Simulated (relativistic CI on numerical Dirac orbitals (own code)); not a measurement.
Method of calculation: Dirac-Coulomb-Breit CI, separate exchange-only KLI orbitals for each configuration, model QED, unscaled Slater integrals (own radial code, finite nucleus).

The strongest absorption lines from the ground level of an ion, among the configurations computed and to levels below about 93.6 eV (vacuum wavelength in nm, gf): 13.296 (3.5), 13.966 (5.7), 21.296 (16), 21.415 (3.4), 21.750 (8.9), 22.244 (1.7), 27.474 (1.3), 47.974 (1.2).

Question: Which ion is it?
A. Sg⁴⁺
B. Ds⁶⁺
C. Hs⁶⁺
D. Ds⁸⁺

Answer: D. Ds⁸⁺ has 102 electrons and the ground level 6p6 6d2 3F_2; the strongest line goes to 6p5 6d3 3G°_3. The pattern of lines fixes the number of electrons, and along that sequence the line energies rise steadily with the charge (about as its square where n changes within one kind of shell, about linearly where n is kept but much faster in heavy ions where fine structure, which grows about as Z⁴, sets the gap, and irregularly where shells cross), which fixes Z. Configurations outside the model, such as inner-shell arrays, can give stronger lines. At this charge configurations can still be misplaced by up to about 7 % of their energy. Terms inside the open d or f shell come out 10 to 20 % too wide with unscaled integrals. Levels and lines within the n = 5 or 6 shells can be off by up to 10 % or somewhat more, and those that change n by about 2 %, since core polarisation is missing.

LS names give the leading component of a level, which can be under half, so a name can repeat, a term be missing and a line seem to break the LS rules.

The calculation behind this took 2.2 s of wall time on one thread of Arm Neoverse V1. The host was shared with other jobs.
